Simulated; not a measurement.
Someone proposes this structure and relaxes it. C2H10OSi2 (intended: SMILES COC[SiH2][SiH3]), all coordinates scaled by 0.85.

```xyz
15

C      2.0970    -0.2870    -0.3572
O      1.0416     0.2615    -0.2142
C      0.4192    -0.2988     0.6431
Si    -0.9848     0.4210     0.8091
Si    -1.9497     0.3061    -0.8216
H      2.6110    -0.2542     0.4362
H      1.9819    -1.1823    -0.6401
H      2.5810     0.1638    -1.0292
H      0.8667    -0.2508     1.4750
H      0.2530    -1.2011     0.4121
H     -0.8055     1.6220     1.1047
H     -1.6351    -0.1410     1.7163
H     -2.1250    -0.8963    -1.1139
H     -1.2953     0.8643    -1.7283
H     -3.0561     0.8728    -0.6919
```
Charge 0, spin multiplicity 1.

Method: PBE0/def2-TZVP, restricted.

After 18 energy evaluations the energy has fallen by 294.3 kcal/mol and the intended bonds are there. The end point (C1): minimum.

Final geometry:
Bond lengths (Å): C1–O2 1.403, C1–H6 1.099, C1–H7 1.099, C1–H8 1.090, O2–C3 1.408, C3–Si4 1.896, C3–H9 1.102, C3–H10 1.102, Si4–Si5 2.341, Si4–H11 1.489, Si4–H12 1.491, Si5–H13 1.489, Si5–H14 1.486, Si5–H15 1.489; angles (°): O2–C1–H6 111.3, O2–C1–H7 111.3, O2–C1–H8 107.6, H6–C1–H7 108.4, H6–C1–H8 109.0, H7–C1–H8 109.1, C1–O2–C3 112.7, O2–C3–Si4 108.7, O2–C3–H9 111.0, O2–C3–H10 111.0, Si4–C3–H9 110.0, Si4–C3–H10 109.5, H9–C3–H10 106.6, C3–Si4–Si5 110.7, C3–Si4–H11 110.1, C3–Si4–H12 107.6, Si5–Si4–H11 110.2, Si5–Si4–H12 110.1, H11–Si4–H12 108.1, Si4–Si5–H13 110.1, Si4–Si5–H14 111.2, Si4–Si5–H15 110.1, H13–Si5–H14 108.8, H13–Si5–H15 108.2, H14–Si5–H15 108.5.

Bonds are judged by distance (1.2 times the sum of covalent radii, 1.32 for bridging hydrogen, 1.5 where pieces are held stiffly; atoms across a flat four-ring of two O, N, S or halogen bridges, and doubly bridged s-block atoms, are not joined).
